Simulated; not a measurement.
C2H5B, SMILES `B[C]C` (charge 0, multiplicity 3).

Cartesian coordinates (Å):
SMILES: B[C]C
```xyz
8

B      1.5672     0.0972    -0.2222
C      0.1035     0.3679    -0.3171
C     -1.2182    -0.0277     0.1341
H      2.3642     0.7402    -0.8338
H      1.9533    -0.7909     0.4885
H     -1.1834    -0.8479     0.8652
H     -1.7476     0.8153     0.5949
H     -1.8390    -0.3541    -0.7097
```
Charge 0, spin multiplicity 3.

Task: Give the CASSCF energy and the corrected energy for frozen-core SC-NEVPT2@CASSCF(2e,2o)/cc-pVTZ // B3LYP-D3(BJ)/def2-TZVP.

Result: 
The CASSCF energy is -103.2644 Ha and the corrected energy is -103.6558 Ha. A triplet with two electrons in two orbitals is a single configuration, so the natural occupations are 1.00, 1.00 by construction and the CASSCF energy equals the ROHF energy.
